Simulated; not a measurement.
Isolated molecules relaxed with PBE0-D4/def2-TZVP; ΔE leaves out vibrations. CCSD(T)/CBS is the MP2 limit (def2-TZVPP, def2-QZVPP) plus CCSD(T) − MP2 in def2-TZVPP, frozen cores. This one scheme is used for every species, atoms too. Functionals use def2-TZVPP. B3LYP here is the variant with VWN-RPA as its local correlation; programs differ in this. Open shells (•) are unrestricted, without spin–orbit coupling. Spin–orbit coupling would lower the free atoms: a little for C, Si. Bonds to As are less sure, by a few kJ/mol each and by 10 to 20 or more in all where they break to atoms, as the def2 sets lack core-valence functions. Scalar relativity is left out up to krypton. Each species was taken in one conformer, which may not be the lowest.

Reaction (atomization): `C[AsH]C[SiH3]` → As• + 2 C• + 9 H• + Si•

CCSD(T)/CBS gives +4297.4 kJ/mol.

Another level gave +4231.9 kJ/mol. Which?
A. CCSD(T)/def2-TZVPP
B. BHLYP-D4/def2-TZVPP
C. B3LYP-D4/def2-TZVPP
D. PBE/def2-TZVPP

B. BHLYP-D4 4231.9, B3LYP-D4 4307.3, PBE 4286.7, CCSD(T)/def2-TZVPP 4203.6 kJ/mol.

Largest T1 diagnostic among the species: 0.012.

From PBE to PBE0 (25 % exact exchange), in def2-TZVPP and without D4, ΔE moves by −29.7 kJ/mol: exact exchange takes away binding that semilocal exchange gives to molecules. Leaving LDA and LC-ωPBE aside and taking each functional with its dispersion term where it has one, the values, not all of them listed here, spread over 93.8 kJ/mol, from BHLYP-D4 to ωB97X-V. LDA lies +533.2 kJ/mol from PBE without D4, its usual overbinding. At CCSD(T), def2-SVP lies −253.9 kJ/mol from the extrapolated value and def2-TZVPP −93.7 kJ/mol: correlation converges slowly with the basis, and small sets miss more of it in the bonded molecule than in its fragments.

For atomizations the MP2-based limit and the directly extrapolated one differ by several kJ/mol either way, and by 10 to 25 for some Ge, Se and Sn compounds, so smaller differences from it don't rank the levels.

Wall times of runs on species here (13 atoms): LC-wPBE/def2-TZVPP single point, 4.4 s; PBE0-D4/def2-TZVPP single point, 6 s; CCSD(T)/def2-SVP single point, 11 s; wB97X-V/def2-TZVPP single point, 11 s; PBE0-D4/def2-TZVP relaxation, 64 s; CCSD(T)/def2-TZVPP single point, 4.1 min. They ran on 4 threads of virtual AMD Turin. The hosts were shared with other jobs. The program was a development build.
